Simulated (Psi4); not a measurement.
C₄F₅, doublet, at a GFN2-xTB geometry. Base run: B3LYP/STO-3G in Psi4.

Geometry (Å):
```xyz
9

F      2.7530     0.8414     0.2736
C      1.8662    -0.1297     0.4467
F      2.3900    -1.0552     1.2396
C      0.6683    -0.1462    -0.0359
C     -0.5459    -0.2072    -0.6119
F     -0.6792    -0.7943    -1.8148
C     -1.7133     0.2962    -0.0624
F     -2.8965     0.2328    -0.6316
F     -1.7508     0.9000     1.1090
```
Charge 0, spin multiplicity 2.
Orbitals are unrestricted.
All else is at Psi4's defaults (density fitting).
Base energy -642.31638 Eh.

Variants of this job, named by their change:

```json
[
 {"change": "base", "ΔE vs base (eV)": "0.00", "<S^2>": "0.776", "SCF cycles": "12", "dipole (D)": "0.83"},
 {"change": "charge = 2; multiplicity = 2", "ΔE vs base (eV)": "19.17", "<S^2>": "0.800", "SCF cycles": "14", "dipole (D)": "-"},
 {"change": "charge = 1; multiplicity = 1", "ΔE vs base (eV)": "5.33", "<S^2>": "0.000", "SCF cycles": "11", "dipole (D)": "-"},
 {"change": "charge = 1; multiplicity = 3", "ΔE vs base (eV)": "6.93", "<S^2>": "2.013", "SCF cycles": "10", "dipole (D)": "-"},
 {"change": "charge = -1; multiplicity = 1", "ΔE vs base (eV)": "___", "<S^2>": "0.000", "SCF cycles": "10", "dipole (D)": "-"},
 {"change": "charge = 0; multiplicity = 4", "ΔE vs base (eV)": "4.69", "<S^2>": "3.784", "SCF cycles": "11", "dipole (D)": "0.97"},
 {"change": "charge = 0; multiplicity = 6", "ΔE vs base (eV)": "___", "<S^2>": "___", "SCF cycles": "9", "dipole (D)": "___"}
]
```

Problem. Complete the blanks.

Solution. 
- charge = -1; multiplicity = 1, ΔE vs base (eV): 3.41
- charge = 0; multiplicity = 6, ΔE vs base (eV): 10.53
- charge = 0; multiplicity = 6, <S^2>: 8.756
- charge = 0; multiplicity = 6, dipole (D): 0.40

Open shells are given as the SCF converged; they aren't shown to be the lowest states, and a large step between rows can be another state.

All states are at the same geometry, so the differences are vertical. Another spin state of an ion may lie lower. Anions depend strongly on diffuse functions, and one that lies above the neutral species isn't bound at this level. A row whose <S^2> is well above S(S+1) is a mixture of spin states.
